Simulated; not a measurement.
Results of a calculation; reference values are marked as such.
All-electron atom: Np II in [Hg] 5f6 6p4 6d1 7s1 (not the ground configuration).

Level of theory: scalar-relativistic Kohn-Sham, exchange-only PBE, spin-unpolarised, spherical densities, point nucleus (a radial shooting solver on a logarithmic mesh with Libxc functionals).

Energy parts (eV):
| part | energy |
|---|---|
| total | -782594.91 |
| kinetic | 926236.38 |
| electron-nucleus | -1986198.62 |
| Hartree | 290302.26 |
| exchange | -12934.94 |

Orbitals (lengths in bohr, moments of r in powers of bohr):
orbital  occ.  eigenvalue (eV)      <r^2>   <1/r>
1s          2        -119235.1  0.0002532   125.5
2s          2        -22388.81   0.003780   29.57
2p          6        -18514.69   0.003405   24.49
3s          2        -5674.523    0.02422   10.88
3p          6        -4602.708    0.02611   9.458
3d         10        -3692.348    0.02176   8.765
4s          2        -1457.334     0.1116   4.750
4p          6        -1107.642     0.1308   4.162
4d         10        -762.2970     0.1425   3.760
4f         14        -398.0926     0.1411   3.418
5s          2        -327.4674     0.4764   2.148
5p          6        -218.9719     0.6090   1.847
5d         10        -106.6793     0.8514   1.530
5f          6          -7.8175      2.816  0.9186
6s          2         -53.9288      2.347  0.9085
6p          4         -28.5626      3.660  0.7149
6d          1          -7.1482      10.79  0.4212
7s          1          -8.9233      16.07  0.3312

The highest occupied level is 6d at -7.148 eV. Summed over all electrons, <r^2> = 81.08 bohr^2, which gives a Langevin (diamagnetic) susceptibility term of -64.2 x 10^-6 cm^3/mol. The density falls to 0.001 e/bohr^3 at r = 4.85 bohr.

The calculation behind this took 0.22 s on one thread (processor not recorded).
